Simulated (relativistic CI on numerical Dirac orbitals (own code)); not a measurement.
# One change at a time: Bh⁸⁺

Base calculation: Dirac-Coulomb-Breit CI, orbitals from a KLI potential per configuration, model QED, unscaled Slater integrals.

Configuration list (outside the closed core [Xe] 4f14 5d10): 5f13 6s2 6p6, 5f14 6s2 6p5, 5f13 6s2 6p5 6d, 5f12 6s2 6p6 6d, 5f13 6s2 6p5 6f, 5f14 6s 6p6, 5f12 6s2 6p6 7s, 5f13 6s2 6p5 7s, 5f12 6s2 6p6 5g, 5f13 6s 6p6 6d, 5f13 6s2 6p5 6g. Double excitations out of closed p, d and f shells are left out; levels of such configurations are missing from the list, as are those of other unlisted configurations, and high levels can miss mixing partners.

Variants: (1) valence Slater integrals scaled by 0.9; (2) QED terms removed; (3) configuration mixing switched off. Shifts of the energy above 5f14 6s2 6p5 2P°_3/2, in cm⁻¹, for the lowest level and the first level of each name with at least 55 % of one term (blank where a level changes its place among those of its configuration and J or its character, or is not in the variant):

```
                  Level    Base   Δ(1)  Δ(2)   Δ(3)
   5f14 6s2 6p5 2P°_3/2       0      0     0      0
   5f13 6s2 6p6 2F°_7/2   17493    +15  -740   -856
   5f13 6s2 6p6 2F°_5/2   49912    -65  -850   -845
   5f14 6s2 6p5 2P°_1/2  256790   +124  +134  +1448
 5f13 6s2 6p5 6d 4D_7/2  321626  +3711  -329   -188
5f13 6s2 6p5 6d 4I_15/2  353298  +2817  -392    +54
5f13 6s2 6p5 6d 4H_13/2  358267  +2311  -403   +460
5f13 6s2 6p5 6d 2H_11/2  358780         -396       
 5f13 6s2 6p5 6d 4D_1/2  382085  +1095  -458   +734
```

At this charge configurations can still be misplaced by up to about 7 % of their energy. Levels and lines within the n = 5 or 6 shells can be off by up to 10 % or somewhat more, and those that change n by about 2 %, since core polarisation is missing. Levels that differ in their count of f electrons can be misplaced by several ten thousand cm⁻¹, since the correlation energy of f electrons is missing or only estimated; rates across such gaps can be off by orders of magnitude. The computed lowest level isn't the tabulated ground level, which NIST ASD gives as 5f13 2F°7/2.

Ionisation energy from the two ground configurations alone: base 151.76 eV; valence Slater integrals scaled by 0.9 151.911 eV; QED terms removed 151.693 eV. The NIST ASD value (theoretical) is 148 eV. The gap of more than 2 % comes from missing correlation, or from a tabulated value that is itself an estimate.

LS names give the leading component of a level, which can be under half, so a name can repeat, a term be missing and a line seem to break the LS rules.

Run times: 4 timed runs behind this needed 2.6 to 3 s of wall time each, on one thread of AMD EPYC 7R43 (Zen 3). The hosts were shared with other jobs, which can slow a run.
